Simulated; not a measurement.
**One molecule, several partners**

HCN beside different partners, each pair relaxed from a docking trial to one local arrangement, named by its closest contact against the van der Waals radii; a more strongly bound one may exist. Pairs that react, share a proton or have a doubtful reference are left out. Counterpoise interaction energies from the frozen fragments; negative means bound. Gas-phase electronic energies, without zero-point energy, by CCSD(T) at an estimated basis limit (MP2 extrapolated from triple and quadruple zeta, plus CCSD(T) − MP2 in triple zeta); the program, def2-TZVPPD and QZVPPD, frozen cores, core potentials past krypton, on PBE0-D4/def2-TZVP structures. Extrapolation: Hartree–Fock as exp(−7.88 √X), correlation as X^−2.97.

| partner | closest contact, atom of HCN first (Å) | interaction energy (kcal/mol) |
| --- | --- | --- |
| CH₄ | N···H 2.80 | -0.56 |
| H₂S | N···H 2.37 | -2.18 |
| HBr | N···H 2.07 | ? |
| Si₄H₁₀O (SMILES [SiH3][Si](O)([SiH3])[SiH3]) | N···H 1.99 | -6.57 |
| H₂Te | N···H 2.58 | -1.29 |
| NH₃ | H···N 2.04 | -6.52 |

(1) What is the interaction energy with HBr? (Judge from chemistry; the value comes from the calculation.)

The T1 diagnostic stays at or below 0.015. The filled d shells of Br, Te are correlated in sets not built for that, so values that involve them are less sure.

For scale, one of the runs: CCSD(T)/def2-TZVPPD, 493 basis functions (an equivalent command: `dft run in.yaml --threads 6 --backend cuda`). Hardware: 6 CPU threads and a share of one NVIDIA H100, shared host. Wall time 24 s; peak host memory 1.1 GiB.

Answers

(1) Computed: -4.00 kcal/mol. It counts from the two fragments frozen as in the pair.
